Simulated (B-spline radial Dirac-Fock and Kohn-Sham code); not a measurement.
**Auger decay of the 4d5/2 hole in Th⁴⁺**

System: Th⁴⁺ in the configuration [Xe] 4f14 5d10 6s2 6p6, inside a Watson sphere of charge -4 and radius 2.4 Å (a model of the Madelung potential; inside it an electron's potential energy is raised by 24.0 eV).

Input file task.json (cfg lists n, l and occupation; rrms is the nuclear radius in fm):

```json
{"items": [{
  "Z": 90,
  "q": 4,
  "cfg": [[1, 0, 2], [2, 0, 2], [2, 1, 6], [3, 0, 2], [3, 1, 6], [3, 2, 10], [4, 0, 2], [4, 1, 6], [4, 2, 10], [4, 3, 14], [5, 0, 2], [5, 1, 6], [5, 2, 10], [6, 0, 2], [6, 1, 6]],
  "A": 232,
  "rrms": 5.7848,
  "watson": [-4, 2.4],
  "do": ["binding", "quiet", "decay"],
  "holes": ["K", "L1", "L2", "L3", "M1", "M2", "M3", "M4", "M5", "N1", "N2", "N3", "N4", "N5", "N6", "N7"]
}]}
```

Command: `python xray_run.py task.json out`

The computed values come from a radial atomic solver: independent-particle radiative and Coulomb Auger rates from relativistic LDA hole-state orbitals, with Dirac-Fock energies. Kinetic energies are configuration averages from the vacuum level; the two-hole energies are estimated from single-hole states.

| transition | kinetic energy (eV) | width (meV) | share (%) |
| --- | --- | --- | --- |
| N5-N7O2 | 62.82 | 819 | 14.3 |
| N5-N6O3 | 101.7 | 106 | 1.9 |
| N5-N7O3 | 111.1 | 779 | 13.6 |
| N5-N6O5 | 206.4 | 706 | 12.3 |
| N5-N7O4 | 208.3 | 731 | 12.8 |
| N5-N7O5 | 215.8 | 1330 | 23.3 |
| N5-N7P1 | 265.8 | 159 | 2.8 |
| N5-N7P2 | 287.8 | 142 | 2.5 |
| N5-N7P3 | 297.7 | 135 | 2.4 |
| N5-O5O5 | 467.7 | 112 | 1.9 |

Coster-Kronig rates are the weakest part of this model and often come out 1.5 to 2.5 times too large. The listed channels hold 88 % of the non-radiative rate. Summed by principal shells, of 5.72 eV in all: NNO 80.0 %, NOO 10.5 %, NNP 8.3 %, NOP 1.1 %.
